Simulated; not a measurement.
Minus the highest occupied eigenvalue as an estimate of the ionisation energy, Ra to Ra19+. The LB94 potential has the -1/r tail that LDA and GGA lack but no energy functional. Calculated with a radial shooting solver on a logarithmic mesh with Libxc functionals: scalar-relativistic Kohn-Sham, LB94 model potential, spin-polarised, spherical densities, finite nucleus; open shells are filled with parallel spins first (spin-orbit coupling, left out, can overturn this in heavy ions); Fermi nuclear charge, rms radius 5.7211 fm.

| species | configuration | HOMO | -e(HOMO) (eV) | <r> (bohr) | IE, NIST (eV) | kind |
|---|---|---|---|---|---|---|
| Ra | [Rn] 7s2 | 7s | 6.068 | 4.39 | 5.278 | exp. |
| Ra+ | [Rn] 7s1 | 7s up | 11.386 | 4.04 | 10.147 | exp. |
| Ra2+ | [Rn] | 6p | 34.563 | 2.05 | 31 | theory |
| Ra3+ | [Hg] 6p5 | 6p down | 45.381 | 1.98 | 41 | theory |
| Ra4+ | [Hg] 6p4 | 6p down | 56.881 | 1.91 | 53 | theory |
| Ra5+ | [Hg] 6p3 | 6p up | 69.116 | 1.88 | 64 | theory |
| Ra6+ | [Hg] 6p2 | 6p up | 81.419 | 1.83 | 82 | theory |
| Ra7+ | [Hg] 6p1 | 6p up | 94.270 | 1.78 | 97 | theory |
| Ra8+ | [Hg] | 6s | 132.15 | 1.51 | 124 | theory |
| Ra9+ | [Xe] 4f14 5d10 6s1 | 6s up | 147.76 | 1.49 | 140 | theory |
| Ra10+ | [Xe] 4f14 5d10 | 5d | 209.58 | 0.965 | 205 | theory |
| Ra11+ | [Xe] 4f14 5d9 | 5d down | 232.34 | 0.949 | 227 | theory |
| Ra12+ | [Xe] 4f14 5d8 | 5d down | 255.69 | 0.935 | 250 | theory |
| Ra13+ | [Xe] 4f14 5d7 | 5d down | 279.60 | 0.921 | 274 | theory |
| Ra14+ | [Xe] 4f14 5d6 | 5d down | 304.12 | 0.907 | 299 | theory |
| Ra15+ | [Xe] 4f14 5d5 | 5d up | 331.05 | 0.899 | 324 | theory |
| Ra16+ | [Xe] 4f14 5d4 | 5d up | 356.40 | 0.887 | 356 | theory |
| Ra17+ | [Xe] 4f14 5d3 | 5d up | 382.24 | 0.875 | 382 | theory |
| Ra18+ | [Xe] 4f14 5d2 | 5d up | 408.58 | 0.864 | 409 | theory |
| Ra19+ | [Xe] 4f14 5d1 | 5d up | 435.46 | 0.853 | 435 | theory |

Reference values: NIST Atomic Spectra Database (exp. = measured, semi-emp. = semi-empirical, theory = theoretical value adopted there). Open shells are spherical and high-spin; term and fine-structure splittings are not resolved. Spin-orbit splitting is averaged out at the scalar-relativistic level.

Cost: 20 timed runs behind this took 0.42 to 9 s of wall time each (median 0.46 s), on one thread (processor not recorded).
